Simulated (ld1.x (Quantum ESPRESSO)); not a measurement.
How hard is this molybdenum ultrasoft potential?

* Element: Mo
* Generator: ld1.x (Quantum ESPRESSO) 7.5
* Type: ultrasoft
* Functional: BLYP
* Relativity: scalar-relativistic
* Frozen core: [Kr]
* Valence charge: 6
* Reference configuration: 4d5 5s1 5p0
* Partial waves: 5s (bound): rcut 2.65, rcutus 3.55 bohr; 5s channel at 0.15 Ry: rcut 2.65, rcutus 3.55 bohr; 5p (bound, empty): rcut 2.90, rcutus 3.80 bohr; 5p channel at 3.3 Ry: rcut 2.90, rcutus 3.80 bohr; 4d (bound): rcut 1.85, rcutus 1.95 bohr; 4d channel at 0.15 Ry: rcut 1.85, rcutus 1.95 bohr
* Local potential: all-electron potential smoothed inside 3.25 bohr (lloc = -1)
* Core correction: a·sin(br)/r model core inside 1.95 bohr
* Augmentation charge: PSQ, radius 1.65 bohr

The pseudo-atom Hamiltonian at the reference potential is diagonalised in spherical Bessel functions j_l(qr) that vanish at 20 bohr, with q² up to the cutoff. All-electron valence levels (Ry): 5s -0.2978, 5p -0.0746, 4d -0.2671.

Task: How do the lowest levels (Ry) of each channel move with the cutoff, and are there ghosts?

Result:

```csv
cutoff (Ry),s #1,s #2,p #1,d #1,f #1,Σ f·Δε (mRy)
8,-0.2978,0.0016,-0.0746,-0.0020,0.0977,1325.4
12,-0.2978,0.0016,-0.0746,-0.1258,0.0977,706.5
15,-0.2978,0.0016,-0.0746,-0.1872,0.0977,399.6
21,-0.2978,0.0016,-0.0746,-0.2589,0.0977,41.1
25,-0.2978,0.0016,-0.0746,-0.2649,0.0977,10.9
35,-0.2978,0.0016,-0.0746,-0.2667,0.0977,1.8
40,-0.2978,0.0016,-0.0746,-0.2669,0.0977,1.0
50,-0.2978,0.0016,-0.0746,-0.2671,0.0977,0.2
400,-0.2978,0.0016,-0.0746,-0.2671,0.0977,0.0
```

Result: no extra level below or beside the all-electron valence levels (s, p, d, f tested); 10 mRy is reached at 30 Ry and 1 mRy at 40 Ry.

Test run stopped at test 2 of 7 (negative rho), 1 before it not solved.

Time and hardware: the run behind this took 1.1 s (wall time) on one thread (processor not recorded).
